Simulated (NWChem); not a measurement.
```json
[
 {"": "A", "SMILES": "[Al]([F])([NH2])[Cl]", "formula": "AlNH2ClF", "geometry optimised at": "PBE0/def2-SVP"},
 {"": "B", "SMILES": "[NH2][Ga]([F])[Cl]", "formula": "GaNH2ClF", "geometry optimised at": "PBE0/def2-SVP"},
 {"": "C", "SMILES": "NB(F)Cl", "formula": "BNH2ClF", "geometry optimised at": "PBE0/def2-SVP"},
 {"": "D", "SMILES": "[SeH][InH2]", "formula": "InH3Se", "geometry optimised at": "PBE0/def2-SVP"}
]
```

Task: Rank by lowest singlet excitation energy, lowest first, as NWChem gives it at PBE/def2-SVPD, TDA; def2 core potentials past Kr. Flexible species stand in one conformer each, which need not be the lowest.

Result: D (4.11 eV), B (4.78 eV), A (5.12 eV), C (6.74 eV)
